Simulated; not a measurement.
Results of a calculation; reference values are marked as such.
Ionisation ladder of einsteinium, from Es XXIII to Es XLIV. Each ion is in the ground configuration listed by NIST, and IE = E(next ion) - E(this ion). Code: a radial shooting solver on a logarithmic mesh with Libxc functionals. Model: scalar-relativistic Kohn-Sham, LDA (Slater exchange, VWN5 correlation), spin-polarised, spherical densities, finite nucleus; open shells are filled with parallel spins first (spin-orbit coupling, left out, can overturn this in heavy ions); Fermi nuclear charge, rms radius 5.85 fm (estimated from 0.836 A^(1/3) + 0.57 fm).

\begin{tabular}{lrrrrrr}
species & configuration & IE, Delta-SCF (eV) & <r> HOMO (bohr) & IE, NIST (eV) & kind & error (eV) \\ \hline
Es XXIII & [Xe] 4f14 5d9 & 614.70 & 0.693 & 606 & theory & +8.7 \\
Es XXIV & [Xe] 4f14 5d8 & 646.52 & 0.687 & 638 & theory & +8.5 \\
Es XXV & [Xe] 4f14 5d7 & 678.63 & 0.681 & 672 & theory & +6.6 \\
Es XXVI & [Xe] 4f14 5d6 & 710.95 & 0.675 & 705 & theory & +5.9 \\
Es XXVII & [Xe] 4f14 5d5 & 751.51 & 0.670 & 738 & theory & +13.5 \\
Es XXVIII & [Xe] 4f14 5d4 & 785.13 & 0.664 & 790 & theory & -4.9 \\
Es XXIX & [Xe] 4f14 5d3 & 819.04 & 0.659 & 824 & theory & -5.0 \\
Es XXX & [Xe] 4f14 5d2 & 853.19 & 0.654 & 861 & theory & -7.8 \\
Es XXXI & [Xe] 4f14 5d1 & 887.54 & 0.648 & 895 & theory & -7.5 \\
Es XXXII & [Xe] 4f14 & 1086.0 & 0.598 & 1060 & theory & +26.0 \\
Es XXXIII & [Kr] 4d10 4f14 5s2 5p5 & 1123.2 & 0.594 & 1100 & theory & +23.2 \\
Es XXXIV & [Kr] 4d10 4f14 5s2 5p4 & 1160.2 & 0.590 & 1140 & theory & +20.2 \\
Es XXXV & [Kr] 4d10 4f14 5s2 5p3 & 1205.5 & 0.587 & 1180 & theory & +25.5 \\
Es XXXVI & [Kr] 4d10 4f14 5s2 5p2 & 1243.6 & 0.583 & 1310 & theory & -66.4 \\
Es XXXVII & [Kr] 4d10 4f14 5s2 5p1 & 1281.5 & 0.580 & 1360 & theory & -78.5 \\
Es XXXVIII & [Kr] 4d10 4f14 5s2 & 1496.7 & 0.531 & 1480 & theory & +16.7 \\
Es XXXIX & [Kr] 4d10 4f14 5s1 & 1541.4 & 0.528 & 1530 & theory & +11.4 \\
Es XL & [Kr] 4d10 4f14 & 1834.0 & 0.296 & 1690 & theory & +144.0 \\
Es XLI & [Kr] 4d10 4f13 & 1906.9 & 0.293 & 1780 & theory & +126.9 \\
Es XLII & [Kr] 4d10 4f12 & 1980.8 & 0.291 & 1870 & theory & +110.8 \\
Es XLIII & [Kr] 4d10 4f11 & 2055.7 & 0.288 & 1950 & theory & +105.7 \\
Es XLIV & [Kr] 4d10 4f10 & 2131.4 & 0.286 & 2040 & theory & +91.4 \\
\end{tabular}

Reference values: NIST Atomic Spectra Database (exp. = measured, semi-emp. = semi-empirical, theory = theoretical value adopted there). The ionisation energy per charge of the ion left behind rises most, in proportion, at Es XXXII ([Xe] 4f14), from 28.630 to 33.939 eV. Open shells are spherical and high-spin; term and fine-structure splittings are not resolved. Spin-orbit splitting is averaged out at the scalar-relativistic level.

Run times: 23 timed runs behind this took 0.21 to 0.31 s of wall time each (median 0.27 s), on one thread (processor not recorded).
